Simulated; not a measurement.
Isolated molecules relaxed with PBE0-D4/def2-TZVP; ΔE leaves out vibrations. CBS: MP2 limit from def2 TZ/QZ plus the TZ coupled-cluster correction, frozen cores. This one scheme is used for every species. Double bonds are as drawn, so ΔE can hold a change between cis and trans. Functionals use def2-TZVPP. B3LYP here is the variant with VWN-RPA as its local correlation; programs differ in this. One conformer a species, not always the lowest.

`C/[C]([AlH2])=C\F` + `O[Si]Cl` → `CO[Si]Cl` + `F/C=[CH]/[AlH2]`  (substitution at a C–C bond)

```csv
level,ΔE (kJ/mol),difference from CCSD(T)/CBS
PBE-D4,50.7,-1.6
r2SCAN-D4,50.0,-2.3
PBE0-D4,52.4,0.1
B3LYP-D4,44.5,-7.8
ωB97X-V,47.8,-4.5
ωB97M-V,50.7,-1.6
B2PLYP,47.0,-5.3
PBE,50.0,-2.3
r2SCAN,49.8,-2.5
PBE0,51.8,-0.5
B3LYP,43.5,-8.8
HF/def2-TZVPP,38.9,-13.4
MP2/def2-TZVPP,55.5,3.2
SCS-MP2/def2-TZVPP,49.9,-2.4
CCSD/def2-TZVPP,49.8,-2.5
CCSD(T)/def2-TZVPP,50.5,-1.8
HF/def2-QZVPP,38.2,-14.1
MP2/def2-QZVPP,56.3,4.0
SCS-MP2/def2-QZVPP,50.8,-1.5
HF/CBS(def2),38.1,-14.2
MP2/CBS(def2),57.4,5.1
CCSD/CBS(def2),51.6,-0.7
CCSD(T)/CBS,52.3,0
```

Largest T1 diagnostic among the species: 0.014.

In def2-TZVPP, CCSD(T) changes the Hartree–Fock value by +11.6 kJ/mol (the triples alone add +0.7 kJ/mol) and MP2 changes it by +16.6 kJ/mol.

CCSD(T)/CBS has its own doubt, a few kJ/mol and more with outer-core shells, so smaller differences from it don't rank the levels.

Wall times of runs on species here (4 to 11 atoms): PBE-D4/def2-TZVPP single point (4 runs), 1 to 4 s each on 2 to 4 threads; PBE0-D4/def2-TZVP vibrational analysis (3 runs), 26 s to 2.6 min each on 2 threads. They ran on Arm Neoverse N1 or Arm Neoverse V1 (where recorded). Some hosts were shared, so the times are rough. The program was a development build.
